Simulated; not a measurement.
Results of a calculation; reference values are marked as such.
Numerical settings for the francium ion Fr2+, [Hg] 6p5. Level of theory: scalar-relativistic Kohn-Sham, r2SCAN, spin-polarised, spherical densities, finite nucleus; open shells are filled with parallel spins first (spin-orbit coupling, left out, can overturn this in heavy ions); meta-GGA in the generalised Kohn-Sham scheme; Fermi nuclear charge, rms radius 5.6951 fm (a radial shooting solver on a logarithmic mesh with Libxc functionals). The defaults (mesh step 0.008 in ln r, mesh end at 40 bohr or more with all orbitals vanishing there, Anderson mixing 0.5 over 9 steps, residual threshold near 1e-9 with the energy settled to 1e-9 hartree or 1e-11 of itself, here a cap of 53 iterations) give E = -24250.354 hartree and 6p at -26.667 eV in 10 iterations. Run on one thread of a shared host, so times are rough (Arm Neoverse N1): 0.32 s of CPU time, 0.32 s wall, 10 iterations on 2299 mesh points. Changes against that run (0 stands for a change within the tolerance of the run):

[
 {"setting": "mesh step in ln r 0.02", "iterations": "10", "converged": "yes", "E (mhartree)": "-0.0909", "e(6p) (meV)": "0", "CPU (s)": "0.14"},
 {"setting": "mesh step in ln r 0.2", "iterations": "2", "converged": "no", "E (mhartree)": "diverged", "e(6p) (meV)": "-", "CPU (s)": "0.01"},
 {"setting": "mesh step in ln r 0.005", "iterations": "10", "converged": "yes", "E (mhartree)": "0", "e(6p) (meV)": "+0.0304", "CPU (s)": "0.51"},
 {"setting": "mesh end (bohr) 5", "iterations": "11", "converged": "yes", "E (mhartree)": "+22.3", "e(6p) (meV)": "+458", "CPU (s)": "0.32"},
 {"setting": "mesh end (bohr) 8", "iterations": "10", "converged": "yes", "E (mhartree)": "+0.0184", "e(6p) (meV)": "+0.894", "CPU (s)": "0.3"},
 {"setting": "residual threshold 1e-13", "iterations": "29", "converged": "yes", "E (mhartree)": "0", "e(6p) (meV)": "+0.0108", "CPU (s)": "0.59"},
 {"setting": "residual threshold 0.01", "iterations": "10", "converged": "yes", "E (mhartree)": "0", "e(6p) (meV)": "0", "CPU (s)": "0.32"},
 {"setting": "mixing 0.05", "iterations": "14", "converged": "yes", "E (mhartree)": "0", "e(6p) (meV)": "+0.0207", "CPU (s)": "0.43"},
 {"setting": "linear mixing, mixing 0.05", "iterations": "53", "converged": "no", "E (mhartree)": "+79.7", "e(6p) (meV)": "-445", "CPU (s)": "1.4"},
 {"setting": "linear mixing, mixing 0.8", "iterations": "31", "converged": "yes", "E (mhartree)": "0", "e(6p) (meV)": "+0.0179", "CPU (s)": "0.89"},
 {"setting": "mixing history 20", "iterations": "10", "converged": "yes", "E (mhartree)": "0", "e(6p) (meV)": "0", "CPU (s)": "0.32"},
 {"setting": "iteration cap 8", "iterations": "8", "converged": "no", "E (mhartree)": "-0.00171", "e(6p) (meV)": "+0.676", "CPU (s)": "0.25"}
]

Settings that end as converged yet miss the energy by more than 1 mhartree: mesh end (bohr) 5 (+0.0223 hartree). A mesh that ends early acts as a hard wall.
